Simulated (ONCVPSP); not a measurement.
**Au ONCV: all-electron and pseudo phase curves**

| Quantity | Value |
| --- | --- |
| Element | gold |
| Generator | ONCVPSP 4.0.1 |
| Type | optimised norm-conserving Vanderbilt (ONCV) |
| Functional | PBE |
| Relativity | scalar-relativistic |
| Frozen core | [Kr] 4d10 4f14 |
| Valence charge | 19 |
| Reference configuration | 5s2 5p6 5d8 (charge +3) |
| Partial waves | 5s: rc 1.05 bohr, ncon 3, nbas 7, qcut 6.6 1/bohr, 2 projectors, debl 1.7 Ha; 5p: rc 1.60 bohr, ncon 3, nbas 6, qcut 8.1 1/bohr, 3 projectors, debl 0.5 Ha; 5d: rc 1.90 bohr, ncon 4, nbas 9, qcut 9.4 1/bohr, 2 projectors, debl 3.4 Ha |
| Local potential | polynomial inside 1.00 bohr (lpopt 5, dvloc0 0 Ha) |
| Core correction | Teter function fitted to the true core (icmod 2), fcfact 0.65 |

In the s channel the program set the typed energies aside and used -5.316, 0.250 Ha. In the p channel the program set the typed energies aside and used -3.516, 0.250, 0.750 Ha.

The phase is arctan(r·R′/R) of the radial function R(r), unwrapped; energies in Ha, scanned from -7 to 5 Ha. A pole is an energy at which the radial function vanishes at the test radius. The pseudo phase is shifted by a multiple of π to meet the all-electron one at the reference energy, and phase errors are pseudo minus all-electron; the curves can meet again beyond the range given. Levels narrower than the energy grid can be missing from the lists of poles.

| channel | radius (bohr) | reference energy (Ha) | poles, all-electron | poles, pseudo | unbroken range about the reference energy with phases within 0.05 rad | phase error 1 Ha above the reference energy (rad) |
| --- | --- | --- | --- | --- | --- | --- |
| s | 1.07 | -5.32 | -0.64 | -0.64, 4.43 | below 4.1 | +0.000 |
| p | 1.62 | -3.52 | -2.89 | -2.89 | the whole range | -0.000 |
| d | 1.93 | -1.49 | -0.86 | -0.86 | the whole range | -0.000 |

Note: no bound ghost flagged; GHOST(+) flagged for s at 119.1 eV, p at 438.3 eV.

Phases in the p channel:

| E (Ha) | all-electron | pseudo |
| --- | --- | --- |
| -6.96 | 1.287 | 1.287 |
| -6.64 | 1.268 | 1.268 |
| -6.32 | 1.244 | 1.244 |
| -6.00 | 1.213 | 1.213 |
| -5.68 | 1.171 | 1.171 |
| -5.36 | 1.111 | 1.111 |
| -5.04 | 1.015 | 1.015 |
| -4.72 | 0.838 | 0.838 |
| -4.40 | 0.437 | 0.437 |
| -4.08 | -0.411 | -0.411 |
| -3.76 | -1.081 | -1.081 |
| -3.44 | -1.365 | -1.365 |
| -3.12 | -1.505 | -1.505 |
| -2.80 | -1.591 | -1.591 |
| -2.48 | -1.653 | -1.653 |
| -2.16 | -1.703 | -1.703 |
| -1.84 | -1.749 | -1.749 |
| -1.52 | -1.795 | -1.795 |
| -1.20 | -1.843 | -1.843 |
| -0.88 | -1.899 | -1.899 |
| -0.56 | -1.968 | -1.968 |
| -0.24 | -2.057 | -2.057 |
| 0.08 | -2.181 | -2.181 |
| 0.40 | -2.365 | -2.365 |
| 0.72 | -2.648 | -2.648 |
| 1.04 | -3.054 | -3.053 |
| 1.36 | -3.500 | -3.499 |
| 1.68 | -3.850 | -3.850 |
| 2.00 | -4.081 | -4.081 |
| 2.32 | -4.231 | -4.231 |
| 2.64 | -4.333 | -4.333 |
| 2.96 | -4.406 | -4.406 |
| 3.28 | -4.460 | -4.460 |
| 3.60 | -4.503 | -4.503 |
| 3.92 | -4.537 | -4.537 |
| 4.24 | -4.566 | -4.566 |
| 4.56 | -4.590 | -4.590 |
| 4.88 | -4.610 | -4.610 |

Time and hardware: the ONCVPSP run behind this took 6.2 s of wall time on one thread (processor not recorded).
